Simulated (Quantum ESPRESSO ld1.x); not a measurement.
Task: Species: Np LVII. Configuration: [Kr] 4d1. Calculated with ld1.x of Quantum ESPRESSO 7.5: Dirac Kohn-Sham, LDA (Slater exchange, Perdew-Zunger correlation), spin-unpolarised, spherical densities, point nucleus; open shells are shared between the two j in proportion to 2j + 1. Some entries of the table are withheld. Estimate them.

orbital  occ.  eigenvalue (eV)  <r^2> (bohr^2)
1s1/2       2          -121985             (1)
2s1/2       2         -25412.4        0.003724
2p1/2       2         -24629.3        0.002561
2p3/2       4         -20585.2        0.003719
3s1/2       2         -8646.80         0.02352
3p1/2       2         -8302.37         0.02106
3p3/2       4         -7337.20         0.02670
3d3/2       4         -6811.97         0.01986
3d5/2       6         -6614.95         0.02133
4s1/2       2              (2)         0.09292
4p1/2       2         -3934.02         0.09036
4p3/2       4         -3609.91          0.1073
4d3/2     0.4         -3380.84         0.09885
4d5/2     0.6         -3314.27          0.1034
5s1/2       0         -2368.92          0.2656
5p1/2       0         -2294.43          0.2658
5p3/2       0         -2149.03          0.3032

Result: 
(1) 1s1/2 <r^2> (bohr^2): 0.0002537
(2) 4s1/2 eigenvalue (eV): -4086.88

Cost: the run behind this needed 1.3 s of wall time on one thread (processor not recorded).
